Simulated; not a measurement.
Sb V, configuration [Kr] 4d9.75 5s1 4f0.25 (fractional occupations, a model configuration). All-electron calculation, scalar-relativistic Kohn-Sham, MS2 meta-GGA, spin-polarised, spherical densities, finite nucleus; open shells are filled with parallel spins first (spin-orbit coupling, left out, can overturn this in heavy ions); meta-GGA in the generalised Kohn-Sham scheme; Fermi nuclear charge, rms radius 4.6802 fm. Program: a radial shooting solver on a logarithmic mesh with Libxc functionals.

Local quantities along the radius. ELF = 1/(1 + alpha^2) is the electron localisation function; alpha = (tau - tau_W)/tau_unif compares the Pauli kinetic energy density with that of the uniform gas (summed over spins); r v_xc is r times the local exchange-correlation potential of spin up (hartree bohr, multiplicative part alone). tau is taken from the large components.

| r (bohr) | ELF | alpha | r v_xc |
|---|---|---|---|
| 0.002036 | 0.999 | 0.02427 | -0.1265 |
| 0.002352 | 0.999 | 0.02506 | -0.1408 |
| 0.002716 | 0.999 | 0.02612 | -0.1570 |
| 0.003137 | 0.999 | 0.02752 | -0.1753 |
| 0.003622 | 0.999 | 0.02933 | -0.1958 |
| 0.004183 | 0.999 | 0.03167 | -0.2186 |
| 0.004831 | 0.999 | 0.03470 | -0.2439 |
| 0.005624 | 0.998 | 0.03889 | -0.2735 |
| 0.006496 | 0.998 | 0.04416 | -0.3043 |
| 0.007502 | 0.997 | 0.05120 | -0.3380 |
| 0.008664 | 0.996 | 0.06076 | -0.3749 |
| 0.01001 | 0.995 | 0.07404 | -0.4153 |
| 0.01156 | 0.991 | 0.09290 | -0.4602 |
| 0.01334 | 0.986 | 0.1204 | -0.5109 |
| 0.01541 | 0.975 | 0.1616 | -0.5694 |
| 0.01794 | 0.950 | 0.2292 | -0.6381 |
| 0.02072 | 0.902 | 0.3301 | -0.6837 |
| 0.02393 | 0.808 | 0.4871 | -0.5691 |
| 0.02764 | 0.657 | 0.7219 | -0.2787 |
| 0.03192 | 0.485 | 1.031 | -0.5424 |
| 0.03686 | 0.360 | 1.335 | -0.5618 |
| 0.04257 | 0.315 | 1.474 | -0.5742 |
| 0.04916 | 0.354 | 1.352 | -0.6083 |
| 0.05723 | 0.473 | 1.055 | -0.6626 |
| 0.0661 | 0.614 | 0.7926 | -0.8519 |
| 0.07633 | 0.717 | 0.6277 | -1.007 |
| 0.08816 | 0.757 | 0.5673 | -1.039 |
| 0.1018 | 0.726 | 0.6145 | -0.9542 |
| 0.1176 | 0.609 | 0.8005 | -0.7792 |
| 0.1358 | 0.435 | 1.140 | -0.9125 |
| 0.1568 | 0.323 | 1.448 | -0.9003 |
| 0.1826 | 0.353 | 1.353 | -0.9466 |
| 0.2108 | 0.508 | 0.9845 | -1.041 |
| 0.2435 | 0.675 | 0.6933 | -1.360 |
| 0.2812 | 0.760 | 0.5622 | -1.459 |
| 0.3248 | 0.754 | 0.5715 | -1.349 |
| 0.3751 | 0.620 | 0.7833 | -0.8956 |
| 0.4332 | 0.339 | 1.398 | -1.052 |
| 0.5003 | 0.185 | 2.100 | -0.9290 |
| 0.5824 | 0.297 | 1.540 | -1.040 |
| 0.6726 | 0.592 | 0.8300 | -1.269 |
| 0.7768 | 0.754 | 0.5709 | -1.515 |
| 0.8971 | 0.771 | 0.5454 | -1.459 |
| 1.036 | 0.708 | 0.6422 | -1.150 |
| 1.196 | 0.572 | 0.8647 | -1.061 |
| 1.382 | 0.401 | 1.223 | -1.033 |
| 1.596 | 0.268 | 1.653 | -0.9061 |
| 1.858 | 0.208 | 1.953 | -0.8078 |
| 2.146 | 0.196 | 2.027 | -0.7132 |
| 2.478 | 0.154 | 2.340 | -0.5911 |
| 2.862 | 0.065 | 3.794 | -0.4996 |
| 3.305 | 0.015 | 7.998 | -0.4426 |
| 3.817 | 0.004 | 16.70 | -0.3860 |
| 4.408 | 0.001 | 30.07 | -0.3290 |
| 5.09 | 0.000 | 50.75 | -0.2744 |
| 5.926 | 0.000 | 97.10 | -0.2096 |
| 6.844 | 0.000 | 216.8 | -0.1438 |
| 7.904 | 0.000 | 610.3 | -0.08643 |

On this mesh the ELF has minima near r = 0.043, 0.16, 0.50 bohr, which separate the shells, and maxima near 0.0011 (1.00), 0.088 (0.76), 0.28 (0.76), 0.90 (0.77).

Self-consistent cycle (total energy in hartree, residual of the potential): 1: -6464.426930, 1e+01; 2: -6473.804487, 7e+00; 3: -6477.179533, 7e-01; 4: -6477.223249, 5e-01; 5: -6477.249409, 3e-02; 6: -6477.250349, 4e-03; 7: -6477.250436, 1e-03; 8: -6477.250438, 5e-05; 9: -6477.250438, 2e-06.

Run time: the calculation behind this needed 0.18 s of wall time on one thread of Arm Neoverse V2. The host was shared with other jobs.
